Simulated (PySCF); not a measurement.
Match the calculated data to a structure.

All candidates are C2H9FOSi2.

| technique | computed result |
| --- | --- |
| Polarisability | 83.3 au [PBE0/def2-SVPD] |
| Rotational structure | rotational constants A, B, C: 3.394, 1.225, 0.969 GHz [GFN2-xTB] |
| Dipole | 1.63 D [PBE0/def2-SVPD] |
| UV, strongest line | among the 6 lowest singlet transitions: S3 at 7.35 eV (169 nm, f = 0.047) [TDDFT PBE0/def2-SVPD] |
| NMR, other nuclei | isotropic shieldings of nuclei other than C and H, by class: 252 (1 O), 331 (1 F), 348 (1 Si), 473 (1 Si) ppm [GIAO PBE0/pcSseg-1] |
| 13C NMR | chemical shifts (computed TMS as zero) by class: 64.1 (1 C), 20.4 (1 C) ppm [GIAO PBE0/pcSseg-1] |

Gas-phase values; electronic properties from PySCF, density fitting. Levels stand in brackets. The structure is a single GFN2-xTB conformer in the gas phase; no vibrational or solvent corrections. Each NMR value is the plain mean over a class of atoms that symmetry, rotation or inversion makes alike.

Problem. Which candidate is it?
A. `CCO[Si@H](F)[SiH3]`
B. `C[SiH2]O[SiH2]CF`
C. `C[SiH2]O[Si@@H](C)F`
D. `CO[C@@H](F)[SiH2][SiH3]`

Solution. A. It is `CCO[Si@H](F)[SiH3]`. Numbering: `[CH3:1][CH2:2][O:3][Si@H:4]([F:5])[SiH3:6]`. Its formula, C2H9FOSi2, gives 0 degrees of unsaturation, so no ring and no π bond. 2 carbons fall into 2 classes; from least to most shielded: sp3 carbon bound to oxygen [C2] (64.1 ppm), methyl carbon [C1] (20.4 ppm). The other shieldings belong to: 252 ppm, silyl ether oxygen [O3]; 331 ppm, silicon-bound fluorine [F5]; 348 ppm, fluorine-bound silicon [Si4]; 473 ppm, SiH3 silicon [Si6]. The optimised geometry has point group C1 and is an asymmetric top.

The others, at the same levels:
- `C[SiH2]O[SiH2]CF` fails: its computed 13C shifts are 78.1 (1 C), -0.6 (1 C) ppm, rotational constant A is 6.359 GHz (against 3.394 GHz) and smallest rotational constant is 0.802 GHz (against 0.969 GHz).
- `C[SiH2]O[Si@@H](C)F` fails: its computed 13C shifts are 1.0 (1 C), 0.6 (1 C) ppm, rotational constant A is 3.879 GHz (against 3.394 GHz) and smallest rotational constant is 1.086 GHz (against 0.969 GHz).
- `CO[C@@H](F)[SiH2][SiH3]` fails: its computed 13C shifts are 118.3 (1 C), 59.4 (1 C) ppm, rotational constant A is 3.120 GHz (against 3.394 GHz) and smallest rotational constant is 1.182 GHz (against 0.969 GHz).

Each candidate is one conformer, not necessarily the lowest. Dipoles, sizes and rotational constants follow the conformer. The torsions of the flexible species, by atom-mapped SMILES:
- `[CH3:1][CH2:2][O:3][Si@H:4]([F:5])[SiH3:6]`: C1–C2–O3–Si4 -173°, C2–O3–Si4–F5 -53°
- `[CH3:1][SiH2:2][O:3][SiH2:4][CH2:5][F:6]`: C1–Si2–O3–Si4 59°, Si2–O3–Si4–C5 -162°, O3–Si4–C5–F6 180°
- `[CH3:1][SiH2:2][O:3][Si@@H:4]([CH3:5])[F:6]`: C1–Si2–O3–Si4 26°, Si2–O3–Si4–C5 -134°
- `[CH3:1][O:2][C@@H:3]([F:4])[SiH2:5][SiH3:6]`: C1–O2–C3–F4 66°, O2–C3–Si5–Si6 -46°

Run times: 8 timed runs behind this (inputs of 15 atoms) needed 17 to 70 s of wall time each (median 33 s), on one thread of Arm Neoverse N1 or Arm Neoverse V2 (where recorded). Among them: TDDFT PBE0/def2-SVPD, 26 s; PBE0/pcSseg-1 NMR shielding (4 runs), 17 to 34 s each. Each time covers all that its run computed. Some hosts were shared with other jobs.
